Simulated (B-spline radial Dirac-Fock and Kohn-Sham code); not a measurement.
**Compton profile of No⁶⁴⁺**

System: nobelium as No⁶⁴⁺ in the configuration [Kr] 4d2.

Input of the calculation (task.json; shells as n, l, electrons):

```json
{"items": [{
  "Z": 102,
  "q": 64,
  "cfg": [[1, 0, 2], [2, 0, 2], [2, 1, 6], [3, 0, 2], [3, 1, 6], [3, 2, 10], [4, 0, 2], [4, 1, 6], [4, 2, 2]],
  "A": 259,
  "rrms": 5.8989,
  "do": ["scatter"],
  "s": [0.0, 0.04, 0.06, 0.07, 0.09, 0.11, 0.13, 0.16, 0.2, 0.25, 0.31, 0.39, 0.48, 0.6, 0.74, 0.92, 1.14, 1.42, 1.76, 2.18, 2.71, 3.36, 4.17],
  "pz": [0, 0.1, 0.2, 0.3, 0.4, 0.5, 0.6, 0.8, 1.0, 1.2, 1.4, 1.6, 1.8, 2.0, 2.5, 3.0, 4.0, 5.0, 7.0, 10.0, 15.0, 20.0, 30.0, 40.0, 60.0, 100.0],
  "hv_scatter": [1000, 5000, 8047.8, 17479.3, 20000, 50000, 100000, 200000]
}]}
```

Command: `python xray_run.py task.json out`

Level of theory: the impulse approximation on configuration-average Dirac-Fock orbitals; a radial atomic solver. pz is in atomic units of momentum; subshell profiles are per electron, for a selection of subshells; open shells are spread over both j values by their weights.

```csv
pz,J total,J 1s1/2,J 2p3/2,J 3p1/2,J 4d5/2
0,1.221,0.00624,0.0135,0.0283,0.0431
0.6,1.218,0.00624,0.0135,0.0283,0.0431
0.8,1.216,0.00624,0.0135,0.0283,0.0431
1,1.213,0.00624,0.0135,0.0283,0.0431
1.2,1.209,0.00624,0.0135,0.0283,0.0431
1.4,1.205,0.00624,0.0135,0.0283,0.0431
1.6,1.200,0.00624,0.0135,0.0283,0.0431
1.8,1.194,0.00624,0.0135,0.0283,0.0431
2,1.188,0.00624,0.0135,0.0283,0.0431
2.5,1.169,0.00624,0.0135,0.0283,0.0430
3,1.145,0.00623,0.0135,0.0282,0.0430
4,1.086,0.00622,0.0135,0.0281,0.0426
5,1.013,0.00621,0.0135,0.0278,0.0416
7,0.8489,0.00618,0.0134,0.0267,0.0364
10,0.6385,0.00612,0.0133,0.0233,0.0220
15,0.4359,0.00597,0.0126,0.0146,0.00508
20,0.2965,0.00577,0.0114,0.00695,0.00284
30,0.1359,0.00524,0.00799,0.00138,0.00186
40,0.07071,0.00463,0.00477,0.00104,0.000628
60,0.02487,0.00337,0.00141,0.000695,5.93e-05
100,0.006325,0.00158,0.000135,0.000138,1.32e-06
```

J(0) = 1.221. The 4p3/2 subshell gives the largest part, 19 %.

Mean momentum ⟨p⟩ by subshell (a.u.): 1s1/2 138, 2s1/2 49.0, 2p1/2 62.9, 2p3/2 46.8, 3s1/2 24.2, 3p1/2 28.6, 3p3/2 23.9, 3d3/2 28.5, 3d5/2 27.2, 4s1/2 14.6, 4p1/2 16.4, 4p3/2 14.6, 4d3/2 16.6, 4d5/2 16.1.
